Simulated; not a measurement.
Results of a calculation; reference values are marked as such.
Neutral radon inside a hard spherical wall (all orbitals vanish at R), configuration held at [Rn] and not refilled when levels cross. Level of theory: scalar-relativistic Kohn-Sham, PBE, spin-unpolarised, spherical densities, finite nucleus; Fermi nuclear charge, rms radius 5.6915 fm (a radial shooting solver on a logarithmic mesh with Libxc functionals). Eigenvalues in eV, with the zero of energy where the potential of the charges vanishes at infinity; a dash marks a level that is unbound or too diffuse for the functional's potential to be trusted. A positive occupied level is held by the wall or, in an anion where self-interaction has pushed it up, behind a barrier. The pressure on the wall is -dE/dV.

| R (bohr) | E (hartree) | kinetic (hartree) | e(5p) | e(5d) | e(6s) | e(6p) | e(7s, empty) | e(6d, empty) | pressure (GPa) |
|---|---|---|---|---|---|---|---|---|---|
| free | -23547.3841 | 26981.720 | -127.80 | -46.277 | -21.845 | -7.717 | - | - | 0 |
| 12 | -23547.3841 | 26981.720 | -127.80 | -46.276 | -21.845 | -7.717 | -0.590 | 1.449 | < 0.0001 |
| 10 | -23547.3840 | 26981.721 | -127.79 | -46.271 | -21.840 | -7.712 | -0.335 | 1.849 | 0.00239 |
| 8 | -23547.3827 | 26981.735 | -127.72 | -46.198 | -21.776 | -7.653 | 0.525 | 2.692 | 0.0741 |
| 5 | -23547.2655 | 26982.503 | -125.30 | -43.844 | -19.843 | -5.622 | 9.700 | 8.445 | 16.8 |
| 4 | -23546.8206 | 26984.835 | -120.62 | -39.359 | -16.146 | -1.123 | 25.067 | 16.954 | 132 |
| 3.5 | -23546.0994 | 26988.196 | -115.72 | -34.738 | -11.961 | 4.355 | 42.260 | 26.309 | 415 |
| 3 | -23544.2970 | 26995.952 | -107.28 | -26.910 | -3.690 | 15.450 | 74.585 | 44.006 | 1460 |
| 1.5 | -23456.6000 | 27293.823 | 19.864 | 110.86 | 253.23 | 325.54 | 721.44 | 418.82 | 273000 |

Time and hardware: 9 timed runs behind this needed 0.19 to 0.21 s of wall time each (median 0.19 s), on one thread (processor not recorded).
